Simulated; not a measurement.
Fm, configuration [Rn] 5f12 7s2.

All-electron calculation, Dirac Kohn-Sham, PBE, spin-unpolarised, spherical densities, finite nucleus; open shells are shared between the two j in proportion to 2j + 1; Fermi nuclear charge, rms radius 5.89 fm (estimated from 0.836 A^(1/3) + 0.57 fm). Program: a radial shooting solver on a logarithmic mesh with Libxc functionals.

Energy parts (eV):
total: -949164.61
kinetic: 1221546.55
electron-nucleus: -2505404.58
Hartree: 349956.40
exchange-correlation: -15262.98

Orbitals (lengths in bohr, moments of r in powers of bohr; <r^-3> diverges for s and p1/2; r(90%) holds 90 % of the orbital's charge):
orbital	occ.	eigenvalue (eV)	<r^-3>	<r^2>	r(90%)	<r>	small-component weight
1s1/2	2	-142136.8	-	0.0002052	0.0225	0.01201	1.55e-01
2s1/2	2	-27425.55	-	0.002977	0.0789	0.04948	3.72e-02
2p1/2	2	-26565.61	-	0.002004	0.0677	0.03950	3.75e-02
2p3/2	4	-20719.45	48060	0.003160	0.0828	0.05089	3.05e-02
3s1/2	2	-7100.688	-	0.01934	0.192	0.1294	1.29e-02
3p1/2	2	-6697.674	-	0.01719	0.184	0.1208	1.29e-02
3p3/2	4	-5321.505	12370	0.02321	0.212	0.1412	1.08e-02
3d3/2	4	-4686.030	2221	0.01722	0.188	0.1211	1.07e-02
3d5/2	6	-4421.584	1620	0.01880	0.196	0.1270	1.03e-02
4s1/2	2	-1891.933	-	0.08818	0.400	0.2792	4.85e-03
4p1/2	2	-1703.584	-	0.08689	0.400	0.2760	4.75e-03
4p3/2	4	-1330.026	3419	0.1125	0.454	0.3147	3.95e-03
4d3/2	4	-1032.305	586.6	0.1095	0.456	0.3084	3.74e-03
4d5/2	6	-965.9748	414.9	0.1173	0.471	0.3195	3.55e-03
4f5/2	6	-573.6591	107.6	0.1061	0.464	0.3022	3.21e-03
4f7/2	8	-555.2367	99.50	0.1097	0.471	0.3075	3.13e-03
5s1/2	2	-433.3481	-	0.3605	0.800	0.5676	1.68e-03
5p1/2	2	-355.3650	-	0.3837	0.830	0.5843	1.58e-03
5p3/2	4	-258.6888	878.9	0.4978	0.946	0.6658	1.28e-03
5d3/2	4	-144.4329	129.2	0.6023	1.06	0.7281	1.06e-03
5d5/2	6	-130.1378	89.55	0.6495	1.10	0.7560	9.91e-04
5f5/2	5.14286	-5.9610	12.12	1.524	1.78	1.103	5.20e-04
5f7/2	6.85714	-4.0049	10.71	1.697	1.88	1.154	4.88e-04
6s1/2	2	-59.4297	-	1.767	1.79	1.256	4.03e-04
6p1/2	2	-36.3194	-	2.222	2.03	1.403	3.20e-04
6p3/2	4	-21.7290	120.3	3.267	2.48	1.697	2.16e-04
7s1/2	2	-4.0554	-	16.97	5.74	3.855	3.64e-05

The highest occupied level is 5f7/2 at -4.005 eV. The electron density at the nucleus is 1.218e+07 e/bohr^3. For comparison, the ionisation energy in NIST's Atomic Spectra Database is 6.5 eV (semi-empirical). In exact Kohn-Sham theory the highest level is minus the ionisation energy, but local and semilocal functionals leave it too shallow, through self-interaction and a potential that decays too fast; potentials with the right tail come closer.

Beside tabulated values, note that spin-unpolarised runs miss the spin-polarisation part of the exchange energy of open shells.

The run behind this took 0.23 s of wall time on one thread (processor not recorded).
